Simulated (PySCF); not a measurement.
Q: Write Cartesian coordinates for InChI=1S/C3H9BO/c1-3(2)5-4/h3H,4H2,1-2H3 as optimised with PBE0-D3(BJ)/def2-SVP.

A: 
```xyz
14
C3H9BO angstrom
B      2.1521   -0.6214   -0.1773
O      0.8712   -0.7532    0.1859
C     -0.1283    0.2191   -0.1099
C     -0.6491    0.7821    1.1974
C     -1.2076   -0.4446   -0.9417
H      2.5178    0.3603   -0.7953
H      2.9073   -1.5126    0.1356
H      0.3429    1.0292   -0.6969
H      0.1618    1.2592    1.7672
H     -1.4305    1.5337    1.0115
H     -1.0772   -0.0218    1.8156
H     -1.6627   -1.2773   -0.3837
H     -0.7882   -0.8457   -1.8759
H     -1.9975    0.2768   -1.1979
```

Orientation and origin are arbitrary. Atoms count from 1 in this order. Of the pairs four or more bonds apart, H6···H8 is among the closest relative to their van der Waals radii: 2.28 Å, 95 % of the sum of Bondi's values. B1 (three-coordinate boron) is planar (angles 122.6°, 120.3° and 117.1°, sum 360.0°, 0.00 Å off the plane of its three neighbours).

Bonds between heavy atoms (Å): B1–O2 1.338, O2–C3 1.425, C3–C4 1.516, C3–C5 1.516.

Computed, not measured: PBE0-D3(BJ)/def2-SVP geometry optimisation, gas phase (PySCF).

Point group: near Cs, missed by 0.10 Å at most; the miss may be what the optimiser left on a soft mode. Not checked by PBE0-D3(BJ)/def2-SVP frequencies. The numbers are those of one conformer (H–B1–O2–C3 0° and 180°, B1–O2–C3–C4 -116°).

The run took 41 s on one thread of an Arm Neoverse V1, on a shared host, and the process peaked at 0.49 GiB of memory. These figures are those of the optimisation.
